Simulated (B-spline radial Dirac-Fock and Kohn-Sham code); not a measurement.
Satellites and hypersatellites of the K lines of Rn⁶⁺

System: Rn⁶⁺ in the configuration [Xe] 4f14 5d10 6s2.

Model: Dirac-Fock (average of configuration) total-energy differences with a finite nucleus, the Breit interaction including its frequency dependence, and self-energy and vacuum-polarisation corrections. Program: a B-spline atomic structure program. Each two-hole energy is an average over J within one jj subconfiguration, not an observable level; in light atoms, where LS coupling holds, the j-resolved values are not observed lines, and for a K spectator the Kα1 hypersatellite is nearly forbidden. Correlation energy is missing from these numbers.

Lines without a spectator: Kα2 (K-L2) 81062.4 eV, Kα1 (K-L3) 83781.3 eV, Kβ3 (K-M2) 94235.3 eV, Kβ1 (K-M3) 94856.3 eV. Shifts in eV with one spectator hole (a dash: not computed, or left out as unreliable):

| spectator hole | Kα2 | Kα1 | Kβ3 | Kβ1 |
| --- | --- | --- | --- | --- |
| K (1s) | +1246.0 | +1378.8 | +1624.6 | +1656.3 |
| L2 (2p1/2) | +169.7 | +239.7 | – | +427.8 |
| L3 (2p3/2) | +107.0 | +125.5 | +286.0 | – |
| M2 (3p1/2) | – | +40.2 | +71.0 | +84.9 |
| M3 (3p3/2) | +17.54 | – | +53.2 | +55.3 |
| M4 (3d3/2) | +5.41 | +2.43 | – | – |
| M5 (3d5/2) | -0.76 | +4.36 | – | – |
